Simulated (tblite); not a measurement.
Record of a relaxation.

Compound: C5H10GeSe.
Bonds: Se1–C2, C2–Ge3, Ge3–C4, C4–C5, C5–C6 (double), C6–C7, Ge3–C7. Hydrogens: H8 on Se1; H9, H10 on C2; H11 on Ge3; H12, H13 on C4; H14 on C5; H15 on C6; H16, H17 on C7.

Computed with GFN2-xTB (tblite), gas phase: L-BFGS steps from a force-field or distance-geometry start until the largest atomic force falls under 0.01 eV/Å. 7 of its 164 geometries are shown.

Step 0: E = -566.4044 eV, largest atomic force 4.716 eV/Å
```
atom  x, y, z in Å  |  force x, y, z in eV/Å
Se1     2.584   -0.495    1.313    0.295  -0.222   0.732
C2      2.135   -0.089   -0.539    2.026  -0.693  -1.052
Ge3     0.274    0.078   -0.869   -1.157   0.104  -0.380
C4     -0.826   -1.199    0.142    0.691  -0.889  -0.504
C5     -1.982   -0.332    0.425   -2.154  -3.521   0.651
C6     -1.857    0.936    0.389   -1.717   4.363   0.507
C7     -0.554    1.570    0.091    0.625   0.284  -0.021
H8      2.949   -1.967    1.437   -0.307   0.736  -0.587
H9      2.533   -0.902   -1.187    0.085   0.482   0.451
H10     2.653    0.845   -0.827    0.036  -0.488   0.338
H11    -0.139    0.110   -2.355    0.302  -0.039   0.239
H12    -0.299   -1.560    1.058   -0.558   0.073  -0.647
H13    -1.110   -2.036   -0.523    0.017  -0.020   0.726
H14    -2.973   -0.820    0.643    1.048   0.471  -0.124
H15    -2.741    1.629    0.599    1.154  -0.910  -0.227
H16    -0.646    2.455   -0.547   -0.059   0.097   0.555
H17    -0.008    1.787    1.039   -0.329   0.170  -0.657
```

Step 27: E = -567.0684 eV, largest atomic force 0.111 eV/Å
```
atom  x, y, z in Å  |  force x, y, z in eV/Å
Se1     2.753   -0.412    1.331    0.016  -0.108   0.020
C2      2.254   -0.116   -0.546    0.079   0.001   0.046
Ge3     0.292    0.059   -0.863   -0.022  -0.025  -0.002
C4     -0.901   -1.224    0.077   -0.048  -0.009   0.029
C5     -2.062   -0.352    0.453   -0.024  -0.042  -0.018
C6     -1.922    0.964    0.448    0.001   0.061   0.011
C7     -0.606    1.568    0.061   -0.026   0.028   0.019
H8      2.744   -1.859    1.239   -0.048   0.068   0.047
H9      2.680   -0.931   -1.126    0.055   0.006  -0.017
H10     2.755    0.807   -0.831    0.022   0.035  -0.053
H11     0.137    0.070   -2.374   -0.054   0.005  -0.044
H12    -0.414   -1.578    0.990    0.028  -0.047  -0.025
H13    -1.220   -2.100   -0.485    0.003   0.016  -0.011
H14    -2.991   -0.827    0.737    0.026  -0.005   0.015
H15    -2.726    1.626    0.733    0.001   0.003   0.008
H16    -0.735    2.482   -0.516   -0.024   0.000  -0.029
H17    -0.047    1.835    0.962    0.015   0.013   0.004
```

Step 54: E = -567.1043 eV, largest atomic force 0.074 eV/Å
```
atom  x, y, z in Å  |  force x, y, z in eV/Å
Se1     2.812   -0.426    1.311    0.001   0.016  -0.011
C2      2.310   -0.090   -0.556    0.008  -0.036   0.062
Ge3     0.332    0.049   -0.849   -0.031   0.017   0.046
C4     -0.883   -1.261    0.039   -0.019   0.044   0.010
C5     -1.997   -0.376    0.522    0.002  -0.001  -0.015
C6     -1.862    0.942    0.515   -0.005   0.006  -0.002
C7     -0.592    1.576    0.026   -0.037  -0.024   0.005
H8      2.249   -1.758    1.359   -0.018   0.005   0.010
H9      2.754   -0.877   -1.163    0.009   0.016  -0.011
H10     2.787    0.855   -0.817   -0.022  -0.033   0.013
H11     0.149    0.051   -2.356   -0.006  -0.001  -0.065
H12    -0.423   -1.765    0.894    0.035   0.041  -0.051
H13    -1.264   -2.041   -0.624    0.011   0.042   0.025
H14    -2.899   -0.852    0.884    0.049   0.015  -0.007
H15    -2.648    1.595    0.867    0.021  -0.024   0.014
H16    -0.801    2.416   -0.638   -0.011  -0.035   0.023
H17    -0.030    1.975    0.875    0.015  -0.047  -0.046
```

Step 82: E = -567.1263 eV, largest atomic force 0.068 eV/Å
```
atom  x, y, z in Å  |  force x, y, z in eV/Å
Se1     2.604   -0.355    1.390    0.004  -0.024   0.005
C2      2.276   -0.114   -0.528   -0.031   0.018   0.015
Ge3     0.326    0.066   -0.965    0.030   0.010   0.049
C4     -0.861   -1.269   -0.083   -0.006  -0.008  -0.017
C5     -1.881   -0.410    0.605    0.030  -0.002   0.042
C6     -1.757    0.907    0.623    0.017  -0.031  -0.007
C7     -0.594    1.571   -0.051    0.009   0.000   0.002
H8      1.831   -1.572    1.522    0.015   0.025  -0.008
H9      2.752   -0.933   -1.068   -0.021   0.048   0.043
H10     2.793    0.813   -0.778    0.000  -0.045  -0.033
H11     0.233    0.127   -2.482   -0.019  -0.055  -0.006
H12    -0.326   -1.871    0.659   -0.002   0.025  -0.021
H13    -1.338   -1.972   -0.765   -0.027   0.011  -0.034
H14    -2.700   -0.903    1.108   -0.017  -0.048  -0.017
H15    -2.476    1.531    1.136    0.031   0.024  -0.028
H16    -0.932    2.352   -0.733   -0.007   0.026   0.039
H17     0.043    2.044    0.699   -0.007   0.027  -0.025
```

Step 109: E = -567.1490 eV, largest atomic force 0.015 eV/Å
```
atom  x, y, z in Å  |  force x, y, z in eV/Å
Se1     2.362   -0.130    1.522    0.001  -0.006   0.003
C2      2.226   -0.147   -0.435   -0.013   0.007  -0.001
Ge3     0.341    0.084   -1.067    0.007   0.007  -0.004
C4     -0.895   -1.272   -0.300    0.000   0.001   0.011
C5     -1.658   -0.485    0.726   -0.003  -0.008  -0.001
C6     -1.529    0.829    0.797   -0.001   0.011   0.002
C7     -0.616    1.561   -0.143   -0.004  -0.005   0.005
H8      1.394   -1.181    1.742    0.002   0.015   0.002
H9      2.673   -1.071   -0.800   -0.001  -0.004   0.002
H10     2.845    0.685   -0.770    0.000   0.002  -0.002
H11     0.372    0.144   -2.586    0.000   0.003   0.001
H12    -0.398   -2.128    0.160    0.005  -0.008  -0.003
H13    -1.580   -1.672   -1.050   -0.010  -0.008  -0.004
H14    -2.312   -1.030    1.393    0.002   0.010  -0.006
H15    -2.073    1.414    1.525    0.005  -0.007  -0.008
H16    -1.200    2.175   -0.831    0.004   0.001   0.001
H17     0.041    2.235    0.407    0.003  -0.010   0.003
```

Step 136: E = -567.1510 eV, largest atomic force 0.021 eV/Å
```
atom  x, y, z in Å  |  force x, y, z in eV/Å
Se1     2.401   -0.072    1.499    0.014   0.013   0.000
C2      2.230   -0.159   -0.454   -0.002  -0.005  -0.009
Ge3     0.341    0.072   -1.067    0.006  -0.010  -0.005
C4     -0.903   -1.287   -0.312   -0.007  -0.006   0.009
C5     -1.677   -0.502    0.707    0.011   0.005  -0.006
C6     -1.528    0.809    0.799   -0.018   0.011  -0.001
C7     -0.588    1.543   -0.111   -0.006  -0.010   0.005
H8      1.327   -0.995    1.787   -0.007  -0.006  -0.007
H9      2.665   -1.098   -0.793   -0.007   0.002   0.006
H10     2.846    0.657   -0.830    0.011  -0.013   0.010
H11     0.366    0.155   -2.584   -0.006   0.000   0.004
H12    -0.408   -2.142    0.152    0.006   0.001  -0.002
H13    -1.581   -1.688   -1.067    0.000  -0.007  -0.009
H14    -2.357   -1.043    1.351    0.018   0.002  -0.007
H15    -2.079    1.392    1.524   -0.008   0.002   0.007
H16    -1.148    2.197   -0.781    0.007   0.012   0.012
H17     0.087    2.174    0.468   -0.010   0.008  -0.008
```

Step 163: E = -567.1522 eV, largest atomic force 0.008 eV/Å
```
atom  x, y, z in Å  |  force x, y, z in eV/Å
Se1     2.437   -0.027    1.477    0.001  -0.004   0.000
C2      2.233   -0.182   -0.469    0.001   0.001  -0.002
Ge3     0.341    0.083   -1.062   -0.003   0.000  -0.004
C4     -0.894   -1.287   -0.316    0.002   0.004  -0.002
C5     -1.692   -0.509    0.690    0.005  -0.002  -0.001
C6     -1.551    0.803    0.792    0.001  -0.001   0.001
C7     -0.585    1.544   -0.084   -0.003  -0.004   0.000
H8      1.331   -0.895    1.811    0.001   0.002  -0.002
H9      2.625   -1.151   -0.777   -0.001   0.005   0.005
H10     2.878    0.592   -0.885   -0.002  -0.006   0.000
H11     0.351    0.182   -2.579   -0.002   0.004   0.007
H12    -0.389   -2.131    0.159   -0.005   0.003   0.004
H13    -1.559   -1.706   -1.074    0.004  -0.003   0.000
H14    -2.383   -1.056    1.316   -0.003   0.001  -0.004
H15    -2.123    1.379    1.506    0.005  -0.001   0.002
H16    -1.119    2.229   -0.742   -0.001  -0.002   0.000
H17     0.091    2.147    0.525    0.001   0.001  -0.003
```

Task: Summarise the path.

Result: The energy falls by 17.24 kcal/mol from step 0 to step 163; nine tenths of that is first reached at step 33. It falls at every step. The largest force goes from 4.716 to 0.008 eV/Å. Among the bonds C2–Ge3 changes most, from 1.897 to 2.000 Å; the atoms move by 0.774 Å rms after alignment.

What follows is the cost of the whole relaxation. Time: 1.2 s wall. Hardware: Arm Neoverse V2, one thread, on a shared host.
